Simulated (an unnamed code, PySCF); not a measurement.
(E)-1,1-difluorobut-2-ene (C4H6F2), SMILES C/C=C/C(F)F. Atoms are numbered in the order given.

```xyz
12

C     -2.6891     0.4676    -0.2311
C     -1.2228     0.5407     0.0189
C     -0.3094    -0.2730    -0.5125
C      1.1531    -0.1673    -0.2371
F      1.4151     0.7669     0.7039
F      1.6276    -1.3560     0.2144
H     -3.2383     0.3149     0.7126
H     -2.9504    -0.3494    -0.9188
H     -3.0624     1.4135    -0.6575
H     -0.8715     1.3274     0.6968
H     -0.5921    -1.0783    -1.1997
H      1.7356     0.0940    -1.1408
```

The structure is a stationary point at PBE0-D3(BJ)/def2-SVP. The values are those of a single conformer.

Two levels are set side by side: PBE-D3(BJ)/def2-SVP (unnamed code) and PBE0-D3(BJ)/def2-SVP (unnamed code). Each level has its own optimised geometry; the coordinates shown are those of the second. Frequencies come from the Hessian of PySCF at each geometry. Differences are taken from unrounded values.

```tsv
quantity	PBE0-D3(BJ)
mean bond length (Å)	1.239
bond C1–C2 (Å)	1.489
bond C2–C3 (Å)	1.334
bond C3–C4 (Å)	1.492
bond C4–F5 (Å)	1.352
bond C4–F6 (Å)	1.357
bond C1–H7 (Å)	1.103
bond C1–H8 (Å)	1.099
bond C1–H9 (Å)	1.103
bond C2–H10 (Å)	1.096
bond C3–H11 (Å)	1.096
bond C4–H12 (Å)	1.106
highest harmonic wavenumber (cm⁻¹)	3191
mean harmonic wavenumber (cm⁻¹)	1378
zero-point energy (kcal/mol)	59.09
```

**Question.** What does PBE-D3(BJ) give, and how far is it from PBE0-D3(BJ)? (The exact figures need the calculation; the answer reports its results.)

**Answer.** 
```tsv
quantity	PBE-D3(BJ)	PBE-D3(BJ) minus PBE0-D3(BJ)
mean bond length (Å)	1.249	0.010
bond C1–C2 (Å)	1.496	0.006
bond C2–C3 (Å)	1.345	0.011
bond C3–C4 (Å)	1.499	0.007
bond C4–F5 (Å)	1.369	0.017
bond C4–F6 (Å)	1.376	0.019
bond C1–H7 (Å)	1.111	0.009
bond C1–H8 (Å)	1.108	0.008
bond C1–H9 (Å)	1.111	0.009
bond C2–H10 (Å)	1.104	0.008
bond C3–H11 (Å)	1.104	0.008
bond C4–H12 (Å)	1.117	0.011
highest harmonic wavenumber (cm⁻¹)	3097	-94
mean harmonic wavenumber (cm⁻¹)	1327	-51
zero-point energy (kcal/mol)	56.92	-2.17
```

Exact exchange shortens and stiffens bonds; PBE has none. Differences between two approximate levels are no errors against the true value.
